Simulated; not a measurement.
Species: the zirconium ion Zr3+. Configuration: [Kr] 4d1. All-electron calculation, scalar-relativistic Kohn-Sham, PBE, spin-polarised, spherical densities, point nucleus; open shells are filled with parallel spins first (spin-orbit coupling, left out, can overturn this in heavy ions). Program: a radial shooting solver on a logarithmic mesh with Libxc functionals.

Normalised radial functions P(r) = r R(r), r in bohr:

```
   r/bohr * 3d down, o 4p down (the largest magnitude, 1.49, reaches the edge; | marks zero, & curves that meet)
  0.00282                             &
  0.00323                             &
 0.003701                             &
  0.00424                             &
 0.004858                             &
 0.005566                             &
 0.006377                             &
 0.007306                             &
 0.008303                             &
 0.009513                             &
   0.0109                             *o
  0.01249                             *o
  0.01431                             *o
  0.01639                             *o
  0.01878                             *o
  0.02151                             * o
  0.02465                             * o
  0.02801                             * o
  0.03209                             |* o
  0.03677                             |* o
  0.04212                             |*  o
  0.04826                             | * o
  0.05529                             | *  o
  0.06335                             |  * o
  0.07258                             |   * o
  0.08315                             |    *o
   0.0945                             |     o*
   0.1083                             |    o  *
    0.124                             |   o      *
   0.1421                             |  o         *
   0.1628                             |o              *
   0.1865                           o |                  *
   0.2137                         o   |                    *
   0.2448                       o     |                       *
   0.2805                     o       |                         *
   0.3188                    o        |                          *
   0.3653                    o        |                          *
   0.4185                      o      |                         *
   0.4794                        o    |                       *
   0.5493                            o|                    *
   0.6293                             |   o             *
    0.721                             |       o     *
    0.826                             |          * o
   0.9464                             |      *        o
    1.076                             |    *           o
    1.232                             |  *              o
    1.412                             | *             o
    1.617                             |*            o
    1.853                             *          o
    2.123                             *       o
    2.432                             *    o
    2.787                             *  o
    3.193                             * o
    3.629                             *o
    4.157                             &
    4.763                             &
    5.457                             &
    6.252                             &
```

3d down: eigenvalue -202.40 eV, 0 radial nodes, <r> = 0.452 bohr, 90 % of the charge inside 0.727 bohr. 4p down: eigenvalue -58.752 eV, 2 radial nodes at r = 0.170, 0.564 bohr, <r> = 1.34 bohr, 90 % of the charge inside 1.98 bohr.

Run time: the calculation behind this needed 0.2 s on one thread (processor not recorded).
